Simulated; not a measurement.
The numbers below are computed, except where a source is named.
All-electron atom: Sn2+ in [Kr] 4d10 5s1.75 6s0.25 (fractional occupations, a model configuration).

Level of theory: scalar-relativistic Kohn-Sham, LDA (Slater exchange, Perdew-Wang correlation), spin-polarised, spherical densities, finite nucleus; open shells are filled with parallel spins first (spin-orbit coupling, left out, can overturn this in heavy ions); Fermi nuclear charge, rms radius 4.6519 fm (a radial shooting solver on a logarithmic mesh with Libxc functionals).

Energy parts (eV):
total: -167914.988
kinetic: 175262.132
electron-nucleus: -405282.667
Hartree: 66428.275
exchange-correlation: -4322.728

Orbitals (lengths in bohr, moments of r in powers of bohr):
\begin{tabular}{lrrrrr}
orbital & occ. & eigenvalue (eV) & <1/r> & <r^4> & <r> \\ \hline
1s up & 1 & -28997.58 & 53.03 & 3.417e-06 & 0.02908 \\
1s down & 1 & -28997.57 & 53.03 & 3.417e-06 & 0.02908 \\
2s up & 1 & -4394.773 & 12.10 & 0.0005943 & 0.1256 \\
2s down & 1 & -4394.766 & 12.10 & 0.0005943 & 0.1256 \\
2p up & 3 & -3949.769 & 11.64 & 0.0004268 & 0.1096 \\
2p down & 3 & -3949.761 & 11.64 & 0.0004268 & 0.1096 \\
3s up & 1 & -862.9359 & 4.294 & 0.02664 & 0.3399 \\
3s down & 1 & -862.9237 & 4.294 & 0.02664 & 0.3399 \\
3p up & 3 & -717.4702 & 4.091 & 0.02814 & 0.3381 \\
3p down & 3 & -717.4579 & 4.091 & 0.02814 & 0.3381 \\
3d up & 5 & -492.7710 & 3.863 & 0.02557 & 0.3148 \\
3d down & 5 & -492.7599 & 3.864 & 0.02557 & 0.3148 \\
4s up & 1 & -152.6781 & 1.700 & 0.8579 & 0.8182 \\
4s down & 1 & -152.6526 & 1.700 & 0.8572 & 0.8181 \\
4p up & 3 & -108.5847 & 1.542 & 1.250 & 0.8854 \\
4p down & 3 & -108.5521 & 1.543 & 1.248 & 0.8852 \\
4d up & 5 & -44.8159 & 1.224 & 3.620 & 1.092 \\
4d down & 5 & -44.7451 & 1.225 & 3.591 & 1.090 \\
5s up & 1 & -27.6701 & 0.5896 & 43.65 & 2.190 \\
5s down & 0.75 & -27.4103 & 0.5903 & 43.47 & 2.187 \\
5p up & 0 & -19.1447 & 0.4855 & 93.96 & 2.629 \\
5p down & 0 & -18.8686 & 0.4861 & 93.37 & 2.626 \\
5d up & 0 & -9.5324 & 0.3090 & 554.3 & 4.085 \\
5d down & 0 & -9.2330 & 0.3088 & 565.4 & 4.092 \\
6s up & 0.25 & -10.0135 & 0.2576 & 1070 & 4.993 \\
6s down & 0 & -9.7124 & 0.2560 & 1109 & 5.027 \\
7s up & 0 & -4.8516 & 0.1490 & 10800 & 8.935 \\
7s down & 0 & -4.7629 & 0.1469 & 11400 & 9.057 \\
\end{tabular}

The highest occupied level is 6s up at -10.014 eV. The configuration is held as typed, so some empty levels lie below it. Spin moment in Bohr magnetons: 0.5. The electron density at the nucleus is 1.958e+05 e/bohr^3 (large components only).

Cost: the run behind this took 0.22 s of wall time on one thread (processor not recorded).
